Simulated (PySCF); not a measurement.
Molecule: `CC(C)(C)C(=O)F`, C5H9FO.

Bonds (- single, = double, # triple, : aromatic): C1-C2, C2-C3, C2-C4, C2-C5, C5=O6, C5-F7. C1 carries H8, H9, H10; C3 carries H11, H12, H13; C4 carries H14, H15, H16.

Geometry PBE0-D3(BJ)/def2-SVP throughout; GIAO in PySCF 2.14, gas phase, one conformer, non-relativistic; equivalent atoms averaged; functional PBE0.

For orientation, cc-pVDZ gives these shifts δ (against TMS, H2O, CFCl3 at the same level): C5 166.2, C2 41.1, C1/C3/C4 27.6, O6 417.8, F7 24.2, H8/H9/H10/H11/H12/H13/H14/H15/H16 1.12 ppm.

A run gave: C5 175.4, C2 40.7, C1/C3/C4 27.5, O6 431.3, F7 25.0, H8/H9/H10/H11/H12/H13/H14/H15/H16 1.18 ppm (shifts δ (against TMS, H2O, CFCl3 at the same level)).

Which basis set was used in that run?
A. aug-cc-pVDZ
B. def2-SVP
C. pcSseg-0
D. def2-TZVP

## Answers

D. C5 tells them apart best: def2-TZVP gives 175.4, aug-cc-pVDZ gives 168.8, def2-SVP gives 166.1, pcSseg-0 gives 189.1 ppm.

Timing: 5 timed runs behind this (inputs of 16 atoms) took 7.1 to 40 s of wall time each (median 15 s), on one thread of Arm Neoverse V1. The hosts were shared, so the times are rough.
